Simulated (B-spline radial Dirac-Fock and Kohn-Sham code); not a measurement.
**Auger parameter of plutonium: the K level and its strongest K-LL line**

The computed values come from an atomic code on a B-spline grid: Dirac-Fock (average of configuration) total-energy differences with a finite nucleus, the Breit interaction including its frequency dependence, and self-energy and vacuum-polarisation corrections. The modified Auger parameter α′ is the binding energy plus the kinetic energy of the Auger electron; it does not depend on the energy zero. For free ions it tends to fall with charge, since less charge screens the final holes.

| species | configuration | binding 1s (eV) | Auger line | kinetic (eV) | α′ (eV) |
| --- | --- | --- | --- | --- | --- |
| Pu | [Rn] 5f6 7s2 | 121784.0 | L2L3 J=2 | 81100.2 | 202884.2 |
| Pu | [Rn] 5f6 6d1 7s1 | 121782.9 | L2L3 J=2 | 81102.2 | 202885.1 |
| Pu | [Rn] 5f5 6d1 7s2 | 121788.9 | L2L3 J=2 | 81093.9 | 202882.8 |
| Pu | [Rn] 5f6 6d2 | 121782.1 | L2L3 J=2 | 81104.0 | 202886.1 |
| Pu | [Rn] 5f4 6d2 7s2 | 121794.0 | L2L3 J=2 | 81087.4 | 202881.4 |
| Pu | [Rn] 5f7 7s1 | 121778.6 | L2L3 J=2 | 81108.0 | 202886.6 |
| Pu⁺ | [Rn] 5f6 7s1 | 121790.7 | L2L3 J=2 | 81092.3 | 202883.0 |
| Pu⁺ | [Rn] 5f6 6d1 | 121789.4 | L2L3 J=2 | 81094.4 | 202883.8 |
| Pu²⁺ | [Rn] 5f6 | 121798.5 | L2L3 J=2 | 81083.6 | 202882.0 |
| Pu³⁺ | [Rn] 5f5 | 121814.1 | L2L3 J=2 | 81065.1 | 202879.2 |
| Pu⁴⁺ | [Rn] 5f4 | 121831.5 | L2L3 J=2 | 81045.0 | 202876.5 |
| Pu⁵⁺ | [Rn] 5f3 | 121850.4 | L2L3 J=2 | 81023.5 | 202873.9 |
| Pu⁶⁺ | [Xe] 4f14 5d10 5f3 6s2 6p5 | 121867.4 | L2L3 J=2 | 81006.2 | 202873.6 |
| Pu⁷⁺ | [Xe] 4f14 5d10 5f3 6s2 6p4 | 121885.0 | L2L3 J=2 | 80988.3 | 202873.3 |
